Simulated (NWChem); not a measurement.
```csv
,SMILES,formula,geometry optimised at
A,[F][Zn][F],ZnF2,PBE0/def2-SVP
B,[Br][Zn][F],ZnBrF,PBE0/def2-SVP
C,[F][ZnH],ZnHF,PBE0/def2-SVP
D,[F][Zn][I],ZnIF,PBE0/def2-SVP
```

Question: Rank by lowest singlet excitation energy, lowest first, as NWChem gives it at PBE0/def2-SVPD, TDA; def2 core potentials past Kr.

Answer: D (4.88 eV), B (5.55 eV), A (6.77 eV), C (7.86 eV)
